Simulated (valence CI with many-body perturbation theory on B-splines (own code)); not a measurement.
The numbers below are computed, except where a source is named.
## Ta33+: what the settings do

Method: relativistic CI+MBPT: four valence electrons over a frozen Dirac-Fock core [Kr], radial functions for each j: 6 s, 6 p, 5 d, 5 f, 1 g, with the one-electron correlation potential Σ1 (screened to all orders), the two-electron term Σ2, the three-electron term Σ3, Breit, model QED; selected single and double excitations, second order for the rest, scaled by the run's own slope (own B-spline code, finite nucleus).

No measured spectrum was set against this ion. As an estimate, large intervals hold to a few tenths of a per cent, small ones and those within an open d or f shell to about a per cent. Only levels of the ground parity were solved; by the run's estimate the other parity begins above the list, which can be wrong where configurations are misplaced.

The reference run has the lowest level (4d3/2^4) J=0 and an ionisation energy of 1383.73 eV. Its largest variational space holds 8772 state functions.

Levels are named by their leading jj configuration (3d3/2^4 stands for four electrons in 3d with j = 3/2), which in mixed levels can hold well under half, so a name can repeat and another be missing. Letters in brackets count levels of one name in rising energy.

Changed runs:
A. box radius (bohr) 4.392 → 2.08; scale of Σ2 1 → 0.5
B. highest l in the core sums 6 → 3
C. selection threshold (hartree) 2e-08 → 2e-07; factor on the speed of light 1 → 100; QED terms on → off
D. box radius (bohr) 4.392 → 0.36 (bad on purpose)

Excitation energies of the reference run in cm⁻¹, and shifts in cm⁻¹:

| Level | Reference | A | B |
| --- | --- | --- | --- |
| (4d3/2^3 4d5/2) J=1 | 106181 | -101 | +146 |
| (4d3/2^3 4d5/2) J=4 | 145335 | +1280 | +439 |
| (4d3/2^3 4d5/2) J=2 | 145849 | +591 | +198 |
| (4d3/2^3 4d5/2) J=3 | 157534 | +1120 | +307 |
| (4d3/2^2 4d5/2^2) J=0 [a] | 240937 | -456 | -47 |
| (4d3/2^2 4d5/2^2) J=2 [a] | 247011 | +393 | +67 |
| (4d3/2^2 4d5/2^2) J=4 [a] | 250371 | +786 | +429 |
| (4d3/2^2 4d5/2^2) J=3 [a] | 254665 | +933 | +344 |
| (4d3/2^2 4d5/2^2) J=5 | 269739 | +1908 | +699 |
| (4d3/2^2 4d5/2^2) J=1 | 278978 | +596 | -36 |
| (4d3/2^2 4d5/2^2) J=6 | 280649 | +2487 | +919 |
| (4d3/2^2 4d5/2^2) J=3 [b] | 292923 | +1783 | +234 |
| Ionisation energy (eV) | 1383.73 | -1.16 | +0.99 |

Run C ends with another lowest level, (4d3/2^2 4d5/2^2) J=0, and an ionisation energy of 1377.97 eV.

Run D: It gave no result. The program said: "index 3 is out of bounds for axis 0 with size 3".

Run times: 5 timed runs behind this (1 unconverged or failed) lasted 0.5 to 41 s of wall time each (median 35 s), on one thread of Arm Neoverse V1. The hosts were shared with other jobs.
